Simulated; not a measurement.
MoO2(OiPr)2 (C₆H₁₄MoO₄), relaxed as a singlet with RKS PBE-D4/def2-SVP, starting from the GFN2-xTB geometry. Force threshold 0.03 eV/Å.

In the def2 sets Mo takes a core potential; there is no spin–orbit coupling. The relaxation made no stability test and no search for a lower SCF solution.

Start:

```xyz
25

Mo    0.254   -0.334   -0.159
O     0.171   -1.906    0.327
O     1.415   -0.184   -1.320
O     0.604    0.716    1.212
C     1.712    1.210    1.903
C     2.441    2.210    1.005
C     2.608    0.016    2.245
H     1.364    1.704    2.828
H     2.677    1.709    0.063
H     3.356    2.560    1.473
H     1.798    3.065    0.799
H     2.054   -0.690    2.866
H     2.880   -0.483    1.307
H     3.504    0.333    2.772
O    -1.305    0.211   -0.774
C    -2.399   -0.303   -1.472
C    -3.146   -1.278   -0.562
C    -1.856   -1.010   -2.717
H    -3.059    0.534   -1.765
H    -2.432   -2.026   -0.208
H    -3.955   -1.768   -1.097
H    -3.557   -0.748    0.297
H    -1.309   -0.296   -3.335
H    -1.160   -1.791   -2.385
H    -2.659   -1.451   -3.303
```

| step | energy (eV) | largest force component (eV/Å) | SCF passes |
| --- | --- | --- | --- |
| 1 | -16472.3748 | 3.829 | 26 |
| 2 | -16473.1999 | 0.627 | 22 |
| 3 | -16473.2517 | 0.305 | 24 |
| 4 | -16473.2563 | 0.083 | 23 |
| 5 | -16473.2581 | 0.057 | 22 |
| 6 | -16473.2586 | 0.018 | 23 |

Force components are those of the run's own axes.

End:

```
atom   x (Å)   y (Å)   z (Å)
 Mo1   0.250  -0.329  -0.157
  O2   0.153  -1.975   0.287
  O3   1.493  -0.196  -1.319
  O4   0.653   0.728   1.332
  C5   1.840   1.232   1.969
  C6   2.521   2.256   1.067
  C7   2.750   0.070   2.363
  H8   1.472   1.736   2.891
  H9   2.863   1.778   0.126
 H10   3.403   2.695   1.576
 H11   1.824   3.078   0.811
 H12   2.203  -0.666   2.984
 H13   3.133  -0.447   1.458
 H14   3.621   0.437   2.943
 O15  -1.382   0.234  -0.876
 C16  -2.490  -0.373  -1.562
 C17  -3.239  -1.307  -0.617
 C18  -2.000  -1.063  -2.833
 H19  -3.150   0.479  -1.841
 H20  -2.585  -2.145  -0.299
 H21  -4.131  -1.733  -1.118
 H22  -3.576  -0.762   0.287
 H23  -1.430  -0.357  -3.469
 H24  -1.341  -1.920  -2.580
 H25  -2.855  -1.450  -3.422
```

By distances, no bond broke or formed. The bond that changes most is Mo1–O15, from 1.76 to 1.87 Å (atoms count from 1).

No frequencies were taken in this run, so the end may be a saddle point.

Hardware: 4 threads of Arm Neoverse V2 on a shared host. Wall time 22 s.
